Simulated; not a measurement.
`B[SiH2]N[SiH3]` + `[CH3][AlH][OH]` → `B[O][AlH][CH3]` + `[SiH3]N[SiH3]`  (cleavage of the B–Si bond)

Program: an electronic-structure code. Geometries: PBE0-D4/def2-TZVP. ΔE: electronic, gas phase. CCSD(T)/CBS is the MP2 limit (def2-TZVPP, def2-QZVPP) plus CCSD(T) − MP2 in def2-TZVPP, frozen cores. This one scheme is used for every species. One conformer a species, not always the lowest.

`B[SiH2]N[SiH3]`:

```xyz
12

B    -2.231   -0.649    1.150
Si   -0.846   -0.493   -0.289
N     0.669    0.119    0.288
Si    1.946    0.845   -0.616
H    -3.375   -0.840    0.857
H    -1.966   -0.611    2.317
H    -0.742   -1.875   -0.867
H    -1.287    0.383   -1.410
H     0.876   -0.094    1.254
H     3.048   -0.102   -0.953
H     2.547    1.968    0.153
H     1.359    1.349   -1.884
```

`[CH3][AlH][OH]`:

Cartesian coordinates in Å:
```
C -0.018 0.190 -1.253
Al 0.320 0.026 0.651
O -0.915 -0.633 1.617
H 0.000 1.239 -1.566
H -0.989 -0.227 -1.532
H 0.753 -0.322 -1.838
H 1.672 0.470 1.358
H -0.824 -0.742 2.562
```

`B[O][AlH][CH3]`:

Cartesian coordinates in Å:
```
B 1.939 0.486 -1.361
O 0.771 0.538 -0.726
Al -0.713 0.606 0.080
C -1.250 -0.893 1.187
H 2.932 0.904 -0.819
H 1.995 0.020 -2.471
H -1.555 1.923 -0.145
H -0.517 -1.703 1.177
H -2.210 -1.301 0.853
H -1.393 -0.579 2.226
```

`[SiH3]N[SiH3]`:

```xyz
10

Si    0.982   -1.126    0.454
N    -0.206    0.119    0.587
Si   -0.904    1.089   -0.659
H     1.517   -1.082   -0.928
H     0.421   -2.481    0.714
H     2.085   -0.913    1.431
H    -0.585    0.262    1.513
H    -0.126    0.846   -1.898
H    -0.849    2.533   -0.302
H    -2.334    0.753   -0.911
```

```json
{"species": "`B[SiH2]N[SiH3]`", "CCSD(T)/CBS(def2) energy (Eh)": "-662.46710"}
{"species": "`[CH3][AlH][OH]`", "CCSD(T)/CBS(def2) energy (Eh)": "-358.31021"}
{"species": "`B[O][AlH][CH3]`", "CCSD(T)/CBS(def2) energy (Eh)": "-383.73557"}
{"species": "`[SiH3]N[SiH3]`", "CCSD(T)/CBS(def2) energy (Eh)": "-637.10515"}
```

**Question.** Work out ΔE.

**Answer.** ΔE = (-383.73557) + (-637.10515) − (-662.46710) − (-358.31021) = -0.06341 Eh = -166.5 kJ/mol.

Largest T1 diagnostic among the species: 0.013.

At CCSD(T), def2-SVP lies −25.3 kJ/mol from the extrapolated value and def2-TZVPP −1.5 kJ/mol. From BLYP to BHLYP (50 % exact exchange), in def2-TZVPP and without D4, ΔE moves by −7.2 kJ/mol. In def2-TZVPP, CCSD(T) changes the Hartree–Fock value by +16.5 kJ/mol (the triples alone add +0.8 kJ/mol) and MP2 changes it by +11.1 kJ/mol.

Wall times of runs on species here (8 to 12 atoms): PBE0-D4/def2-TZVPP single point (4 runs), 3.2 to 4.3 s each on 2 to 4 threads; CCSD(T)/def2-SVP single point (4 runs), 1.9 to 4.7 s each on 2 to 4 threads; CCSD(T)/def2-QZVPP single point, 17 s on one NVIDIA H100 GPU, with 2 threads; PBE0-D4/def2-TZVP relaxation (4 runs), 19 s to 1.7 min each on 2 to 4 threads; CCSD(T)/def2-TZVPP single point (4 runs), 13 s to 1.9 min each on 2 to 4 threads, plus one NVIDIA H100 GPU for one of the runs; PBE0-D4/def2-TZVP vibrational analysis (4 runs), 98 s to 2.8 min each on 2 to 4 threads. The processor was Arm Neoverse V1 (where recorded). Some hosts and some GPUs were shared, so the times are rough. The program was a development build.
